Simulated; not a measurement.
Results of a calculation; reference values are marked as such.
All-electron atom: the cadmium ion Cd3+ in [Kr] 4d9.

Code: a radial shooting solver on a logarithmic mesh with Libxc functionals. Model: non-relativistic Kohn-Sham, SCAN, spin-polarised, spherical densities, point nucleus; open shells are filled with parallel spins first (spin-orbit coupling, left out, can overturn this in heavy ions); meta-GGA in the generalised Kohn-Sham scheme; relativity is left out, which matters for an element this heavy.

Energy parts (eV):
part                       energy
total                 -148727.311
kinetic                148668.909
electron-nucleus      -352463.114
Hartree                 59166.663
exchange-correlation    -4099.770

Orbitals (lengths in bohr, moments of r in powers of bohr; r(90%) holds 90 % of the orbital's charge):
orbital  occ.  eigenvalue (eV)     <r^2>  r(90%)      <r^4>  <1/r>
1s up       1        -25733.06  0.001345  0.0564  4.586e-06  47.47
1s down     1        -25733.06  0.001345  0.0564  4.586e-06  47.47
2s up       1        -3784.725   0.02214   0.211  0.0008347  10.83
2s down     1        -3784.491   0.02214   0.211  0.0008346  10.83
2p up       3        -3526.965   0.01674   0.190  0.0005510  10.82
2p down     3        -3526.772   0.01674   0.190  0.0005509  10.82
3s up       1        -737.6491    0.1565   0.544    0.03736  3.882
3s down     1        -737.5481    0.1565   0.544    0.03734  3.881
3p up       3        -632.2280    0.1521   0.544    0.03703  3.791
3p down     3        -632.0913    0.1521   0.543    0.03700  3.791
3d up       5        -438.6516    0.1330   0.527    0.03290  3.636
3d down     5        -438.4104    0.1330   0.527    0.03286  3.636
4s up       1        -136.8379    0.9307    1.31      1.289  1.504
4s down     1        -135.7217    0.9305    1.31      1.290  1.505
4p up       3        -102.6930     1.065    1.42      1.756  1.395
4p down     3        -101.5739     1.066    1.42      1.761  1.395
4d up       5         -47.2091     1.647    1.83      4.822  1.121
4d down     4         -46.1599     1.663    1.84      4.950  1.118

The highest occupied level is 4d down at -46.160 eV. Virial ratio -V/T = 2.00039. The density falls to 0.001 e/bohr^3 at r = 2.99 bohr. Spin moment in Bohr magnetons: 1. Summed over all electrons, <r^2> = 25.85 bohr^2, which gives a Langevin (diamagnetic) susceptibility term of -20.5 x 10^-6 cm^3/mol. The electron density at the nucleus is 7.764e+04 e/bohr^3.

Timing: the run behind this took 0.13 s on one thread (processor not recorded).
